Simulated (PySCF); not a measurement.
# [Yb(HCS2)]2+ at several levels of theory

Computed with PySCF 2.14.0 (density fitting, no spin-orbit coupling) at the geometry relaxed with r2SCAN:

```xyz
5
[Yb(HCS2)]2+ (singlet in the valence; each metal's 4f electrons, 13 of them, lie in its core potential, out of spins and levels)
Yb    0.0000    0.0000   -0.3928
S     1.5649    0.0000    1.5510
S    -1.5649    0.0000    1.5510
C     0.0000    0.0000    2.2523
H     0.0000    0.0000    3.3623
```

```json
{"level": "r2SCAN", "basis": "Yb lcecp-1-SVP with ECP59, S def2-SVP, C def2-SVP, H def2-SVP", "state": "singlet", "HOMO (eV)": "-17.29", "gap (eV)": "3.58", "charge on Yb1 (e)": "1.61", "population of f-type functions on Yb1 (polarisation alone where 4f lies in the core)": "0.02", "dipole about the centre of mass (D)": "1.68", "largest force component (eV/Å)": "0.01"}
{"level": "BP86", "basis": "the same", "state": "singlet", "HOMO (eV)": "-17.20", "gap (eV)": "3.22", "charge on Yb1 (e)": "1.49", "population of f-type functions on Yb1 (polarisation alone where 4f lies in the core)": "0.02", "dipole about the centre of mass (D)": "1.05", "largest force component (eV/Å)": "0.39"}
{"level": "PBE", "basis": "the same", "state": "singlet", "HOMO (eV)": "-17.11", "gap (eV)": "3.19", "charge on Yb1 (e)": "1.49", "population of f-type functions on Yb1 (polarisation alone where 4f lies in the core)": "0.02", "dipole about the centre of mass (D)": "1.02", "largest force component (eV/Å)": "0.28"}
{"level": "wB97X", "basis": "the same", "state": "singlet", "HOMO (eV)": "-19.95", "gap (eV)": "9.14", "charge on Yb1 (e)": "1.63", "population of f-type functions on Yb1 (polarisation alone where 4f lies in the core)": "0.03", "dipole about the centre of mass (D)": "2.32", "largest force component (eV/Å)": "0.51"}
{"level": "r2SCAN", "basis": "Yb lcecp-1-TZVP with ECP59, S def2-TZVP, C def2-TZVP, H def2-TZVP", "state": "singlet", "HOMO (eV)": "-17.00", "gap (eV)": "3.56", "charge on Yb1 (e)": "1.69", "population of f-type functions on Yb1 (polarisation alone where 4f lies in the core)": "0.02", "dipole about the centre of mass (D)": "1.38", "largest force component (eV/Å)": "0.43"}
```

In the lcecp rows the 4f levels are missing from HOMO and gap, and the state counts the valence alone.

Charges are Mulliken's, which hang on the basis. The relaxation used the grid (50, 194), these runs (75, 302) or, all-electron (x2c bases, spin-free X2C Hamiltonian), (99, 590).

Question: What does CAM-B3LYP with Yb lcecp-1-SVP with ECP59, S def2-SVP, C def2-SVP, H def2-SVP give here?

Answer: state singlet, HOMO (eV) -19.02, gap (eV) 6.80, charge on Yb1 (e) 1.55, population of f-type functions on Yb1 (polarisation alone where 4f lies in the core) 0.02, dipole about the centre of mass (D) 1.84, largest force component (eV/Å) 0.34. Time: 4.6 s on 2 threads of Arm Neoverse V1, on a shared host, from an already converged density.

In the first row's basis the gap widens with exact exchange: 3.2 to 3.6 eV for PBE, BP86, r2SCAN (none); 6.8 to 9.1 eV for CAM-B3LYP, wB97X (rising or full at long range).

No frequency check is given that shows the relaxed geometry to be a minimum. An lcecp potential fixes the number of 4f electrons, so in runs with it no electron can move into or out of that shell.
